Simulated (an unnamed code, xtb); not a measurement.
Final energies of Cl3H5Si3, multiplicity 1 in kcal/mol relative to the start "[SiH3][SiH2][Si](Cl)(Cl)Cl", each level at its own relaxed geometry (xtb for GFN2-xTB, else the unnamed code in def2-TZVP; the unnamed code runs restricted). A star marks a level that ends at another structure (bonds, symmetry or shape) than PBE0. A few starts can't show that the lowest structure is among them.

Each isomer stands in the conformation that its start led to.

The structure taken as zero, at PBE0/def2-TZVP:

```xyz
11

Cl     2.1255     0.6254    -1.9276
Si     1.8221     0.4632     0.0898
Si    -0.0452    -0.8631     0.5272
Si    -1.9524     0.0788    -0.4538
Cl     1.5514     2.3472     0.8418
Cl     3.5209    -0.3114     0.9236
H     -0.1836    -0.9535     2.0060
H      0.2373    -2.2159    -0.0244
H     -3.1316    -0.7793    -0.1648
H     -2.1826     1.4353     0.1060
H     -1.7618     0.1733    -1.9238
```
Charge 0, spin multiplicity 1.

Some of these ends are very flat (a mode under 20 cm⁻¹), so their symmetry is not resolved and earns no star.

```csv
start,ends at PBE0 as,GFN2-xTB,PBE,PBE0
Cl[SiH2][SiH](Cl)[SiH2]Cl,same bonds (C1),-10.8*,6.0,___
[SiH3][Si](Cl)(Cl)[SiH2]Cl,same bonds (C1),-7.7*,3.8,___
[SiH3][Si@H](Cl)[SiH](Cl)Cl,same bonds (C1),-7.3,3.4,___
[SiH3][SiH2][Si](Cl)(Cl)Cl,same bonds (Cs),0.0,0.0,0.0
Cl[SiH2][SiH2][SiH](Cl)Cl,same bonds (C1),-7.2*,3.0,___
```

Question: Estimate the withheld PBE0 energies.

Answer: 
- Cl[SiH2][SiH](Cl)[SiH2]Cl, PBE0: 5.5
- [SiH3][Si](Cl)(Cl)[SiH2]Cl, PBE0: 3.7
- [SiH3][Si@H](Cl)[SiH](Cl)Cl, PBE0: 3.2
- Cl[SiH2][SiH2][SiH](Cl)Cl, PBE0: 2.6

* Cl[SiH2][SiH](Cl)[SiH2]Cl, GFN2-xTB: same bonds (C1); against PBE0: Cl–Si 2.02/2.05 against 2.06/2.07 Å; Cl–Si–Si–Si torsions 52/57° against 58/178°.
* [SiH3][Si](Cl)(Cl)[SiH2]Cl, GFN2-xTB: same bonds (C1); against PBE0: another conformation, Cl–Si–Si–Cl torsions 103/146° against 68/176°.
* Cl[SiH2][SiH2][SiH](Cl)Cl, GFN2-xTB: same bonds (Cs); against PBE0: another conformation, Cl–Si–Si–Si torsions 58/59/179° against 54/173/174°.
